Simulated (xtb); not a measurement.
xtb input:

```bash
xtb mol.xyz --gfnff --opt tight --chrg 0 --uhf 0
```
mol.xyz:
```
5

Ca     0.00000000     0.00000000     0.00000000
O      0.00000000     0.00000000     2.03878289
O     -0.00000000    -0.00000000    -2.03878289
H      0.00000000     0.00000000     2.99386893
H     -0.00000000    -0.00000000    -2.99386893
```

### Question
What final total energy does it print?

### Answer
-0.60008 Eh (GFN-FF).
